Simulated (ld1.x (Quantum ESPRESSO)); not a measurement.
# Which change was made? (Po, RRKJ)

| Property | Result |
| --- | --- |
| Element | Po (Z = 84) |
| Generator | ld1.x (Quantum ESPRESSO) 7.5 |
| Type | norm-conserving RRKJ (Kleinman–Bylander form) |
| Functional | revPBE |
| Relativity | scalar-relativistic |
| Frozen core | [Xe] 4f14 |
| Valence charge | 16 |
| Reference configuration | 5d10 6s2 6p3 (charge +1) |
| Partial waves | 6p (bound): rc 2.00 bohr; 5d (bound): rc 1.00 bohr; 6s (bound): rc 1.50 bohr |
| Local potential | the s channel |
| Core correction | none |

Cutoffs, loose and tight: the cutoffs (Ry, on a coarse ladder) from which the occupation-weighted sum of valence levels, in a spherical-Bessel basis at the reference potential, stays within 10 and 1 mRy of its value at 400 Ry. They do not see the model core or the augmentation charge, which bear on the density cutoff. Test errors are all-electron minus pseudo excitation energies from the reference, over the configurations 5d10 6s2 6p4; 5d10 6s2 6p2; 5d10 6s2 6p1; 5d10 6s1 6p4; 5d10 6s1 6p5; 5d10 6s2 6p0; 5d10 6s2 6p3.5; variants that change the core or the reference have their own tests.

The base gives: outcome: generated; cutoff, loose: 180 Ry; cutoff, tight: 300 Ry; bound ghosts: none; largest test error (meV): -18.

After one change the result is: outcome: failed: compute_chi: n is too large. Which change was it?
A. all radii scaled by about 1.37 (s 2.06, p 2.74, d 1.38 bohr)
B. all radii scaled by about 0.75 (s 1.12, p 1.50, d 0.74 bohr)
C. all radii scaled by about 1.10 (s 1.64, p 2.20, d 1.10 bohr)
D. all radii scaled by about 0.89 (s 1.34, p 1.78, d 0.90 bohr)

B. The others give: all radii scaled by about 1.10 (s 1.64, p 2.20, d 1.10 bohr) → outcome: failed: compute_phi: phi has nodes before r_c | all radii scaled by about 1.37 (s 2.06, p 2.74, d 1.38 bohr) → outcome: generated; cutoff, loose: 90 Ry; cutoff, tight: 140 Ry; bound ghosts: none; largest test error (meV): +17 | all radii scaled by about 0.89 (s 1.34, p 1.78, d 0.90 bohr) → outcome: generated; cutoff, loose: 180 Ry; cutoff, tight: 300 Ry; bound ghosts: p; largest test error (meV): +99.

Cost: 5 timed runs behind this (2 unconverged or failed) lasted 0.17 to 3.4 s of wall time each (median 2.2 s), on one thread (processor not recorded).
